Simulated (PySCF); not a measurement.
Compound: C2H8INSi2.
Atom-mapped SMILES: `[CH2:1]=[N:2][Si@H:3]([I:4])[CH2:5][SiH3:6]` (hydrogens: H7, H8 on C1; H9 on Si3; H10, H11 on C5; H12, H13, H14 on Si6)

The calculation used PBE0-D3(BJ)/def2-SVP geometry optimisation, gas phase, def2 core potentials past Kr (PySCF 2.14.0).

**Question.** List the bond lengths, angles and torsions at this level.

**Answer.** 
```json
{"bond": "C1=N2", "length (Å)": "1.260", "order": "double"}
{"bond": "N2–Si3", "length (Å)": "1.738", "order": "single"}
{"bond": "Si3–I4", "length (Å)": "2.481", "order": "single"}
{"bond": "Si3–C5", "length (Å)": "1.862", "order": "single"}
{"bond": "C5–Si6", "length (Å)": "1.887", "order": "single"}
{"bond": "C1–H7", "length (Å)": "1.111", "order": "single"}
{"bond": "C1–H8", "length (Å)": "1.105", "order": "single"}
{"bond": "Si3–H9", "length (Å)": "1.487", "order": "single"}
{"bond": "C5–H10", "length (Å)": "1.105", "order": "single"}
{"bond": "C5–H11", "length (Å)": "1.103", "order": "single"}
{"bond": "Si6–H12, Si6–H13, Si6–H14", "length (Å)": "1.494", "order": "single"}
```

Bonds in one row agree within 0.01 Å and their mean is given. Orders are formal, as drawn. A selection of angles:
```json
{"angle": "N2–C1–H7", "degrees": "123.8"}
{"angle": "N2–C1–H8", "degrees": "120.3"}
{"angle": "H7–C1–H8", "degrees": "115.9"}
{"angle": "C1–N2–Si3", "degrees": "130.0"}
{"angle": "N2–Si3–I4", "degrees": "111.9"}
{"angle": "N2–Si3–C5", "degrees": "108.7"}
{"angle": "N2–Si3–H9", "degrees": "107.6"}
{"angle": "I4–Si3–C5", "degrees": "109.3"}
{"angle": "I4–Si3–H9", "degrees": "106.5"}
{"angle": "C5–Si3–H9", "degrees": "112.8"}
{"angle": "Si3–C5–Si6", "degrees": "116.6"}
{"angle": "Si3–C5–H10", "degrees": "106.5"}
{"angle": "Si3–C5–H11", "degrees": "108.5"}
{"angle": "Si6–C5–H10", "degrees": "108.4"}
{"angle": "Si6–C5–H11", "degrees": "109.1"}
{"angle": "H10–C5–H11", "degrees": "107.4"}
{"angle": "C5–Si6–H12", "degrees": "110.7"}
{"angle": "C5–Si6–H13", "degrees": "110.1"}
{"angle": "H12–Si6–H13", "degrees": "108.9"}
```

Dihedral angles: C1–N2–Si3–I4 -1° (synperiplanar); N2–Si3–C5–Si6 58° (synclinal).

Of the pairs four or more bonds apart, I4···H7 is among the closest relative to their van der Waals radii: 3.17 Å, 100 % of the sum of Bondi's values. Si3 (SiH silicon) is tetrahedral (angles from 106.5° to 112.8°). Si6 (SiH3 silicon) is tetrahedral (angles from 108.7° to 110.7°). The 2 C–Si bonds span 1.862 Å (Si3–C5, drawn single) to 1.887 Å (C5–Si6, drawn single), a spread of 0.025 Å.

Point group: C1 (no symmetry element, even within 0.4 Å). No PBE0-D3(BJ)/def2-SVP frequencies stand behind this structure, so it isn't proved a minimum. One conformer, not necessarily the lowest.

Timing: the PBE0-D3(BJ)/def2-SVP geometry optimisation behind this (14 atoms in its input) needed 65 s of wall time on one thread of Arm Neoverse V2, with a peak memory of 0.58 GiB. The host was shared, so the time is rough.
